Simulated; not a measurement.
Results of a calculation; reference values are marked as such.
Dy12+, configuration [Kr] 4d10 4f6 5s2. Code: a radial shooting solver on a logarithmic mesh with Libxc functionals. Model: Dirac Kohn-Sham, relativistic LDA (MacDonald-Vosko exchange, VWN5 correlation), spin-unpolarised, spherical densities, finite nucleus; open shells fill j = l - 1/2 first; Fermi nuclear charge, rms radius 5.2218 fm.

Radial electron density D(r) = 4 pi r^2 rho(r):

```
   r/bohr * D(r) (the largest magnitude, 117, reaches the edge; | marks zero)
  0.00169 |    *
 0.001936 |     *
 0.002218 |       *
 0.002521 |        *
 0.002888 |          *
 0.003309 |            *
 0.003761 |               *
 0.004309 |                  *
 0.004936 |                     *
  0.00561 |                        *
 0.006428 |                           *
 0.007364 |                               *
 0.008437 |                                  *
 0.009589 |                                     *
  0.01099 |                                       *
  0.01259 |                                         *
  0.01431 |                                          *
  0.01639 |                                         *
  0.01878 |                                        *
  0.02134 |                                       *
  0.02445 |                                     *
  0.02801 |                                     *
  0.03209 |                                     *
  0.03648 |                                       *
  0.04179 |                                           *
  0.04788 |                                                *
  0.05441 |                                                    *
  0.06234 |                                                      *
  0.07142 |                                                      *
  0.08118 |                                                   *
    0.093 |                                              *
   0.1066 |                                          *
   0.1221 |                                         *
   0.1387 |                                           *
    0.159 |                                              *
   0.1821 |                                                *
    0.207 |                                              *
   0.2371 |                                      *
   0.2717 |                             *
   0.3088 |                       *
   0.3538 |                    *
   0.4053 |                      *
   0.4643 |                        *
   0.5278 |                        *
   0.6046 |                    *
   0.6927 |               *
   0.7873 |          *
    0.902 |      *
    1.033 |   *
    1.175 | *
    1.346 |*
    1.542 |*
    1.766 *
    2.007 *
      2.3 *
    2.635 *
    2.995 *
```

D(r) has 4 maxima, at r = 0.0148, 0.0654, 0.181, 0.491 bohr, and minima at 0.0285, 0.119, 0.357 bohr, inside which lie 2.02, 11.19, 29.53 electrons.

Time and hardware: the calculation behind this took 0.12 s on one thread (processor not recorded).
